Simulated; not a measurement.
Polarisabilities and homonuclear dispersion coefficients (atomic units). Method: scalar-relativistic Kohn-Sham, LDA (Slater exchange, Perdew-Wang correlation), spin-polarised, spherical densities, finite nucleus; open shells are filled with parallel spins first (spin-orbit coupling, left out, can overturn this in heavy ions); Fermi nuclear charge, rms radius of each element as measured or else 0.836 A^(1/3) + 0.57 fm; computed with a radial shooting solver on a logarithmic mesh with Libxc functionals. Response by self-consistent Sternheimer equations with the Hartree and adiabatic LDA kernel, the relativistic mass of each level held fixed and spin-orbit coupling left out. For heavy and open-shell atoms this level of theory can miss by tens of per cent. "Uncoupled" leaves out the induced potential. Quadrupole and octupole values are given only where no p, d or f shell is open.

| species | configuration | alpha1 (bohr^3) | alpha1, uncoupled | alpha2 (bohr^5) | alpha3 (bohr^7) | C6 | C8 | recommended alpha1 |
|---|---|---|---|---|---|---|---|---|
| Rn+ | [Hg] 6p5 | 22.45 | 37.28 | - | - | 229.6 | - | - |
| Ir | [Xe] 4f14 5d7 6s2 | 45.32 | 93.24 | - | - | 491.2 | - | 54 +/- 7 |
| Lr3+ | [Rn] 5f14 | 5.957 | 13.12 | 11.47 | 86.90 | 40.83 | 441.9 | - |
| As3+ | [Ar] 3d10 4s2 | 6.522 | 11.14 | 14.04 | 56.65 | 20.29 | 274.2 | - |
| Lu3+ | [Xe] 4f14 | 4.515 | 9.178 | 8.383 | 50.56 | 22.21 | 238.1 | - |
| Pm2+ | [Xe] 4f5 | 11.45 | 26.48 | - | - | 61.90 | - | - |
| Er3+ | [Xe] 4f11 | 5.023 | 9.954 | - | - | 25.98 | - | - |

Recommended values: Schwerdtfeger and Nagle, table of static dipole polarisabilities (2023 update), measured or computed.

Timing: 7 timed runs behind this needed 0.56 to 1.6 s of wall time each (median 1.2 s), on one thread (processor not recorded).
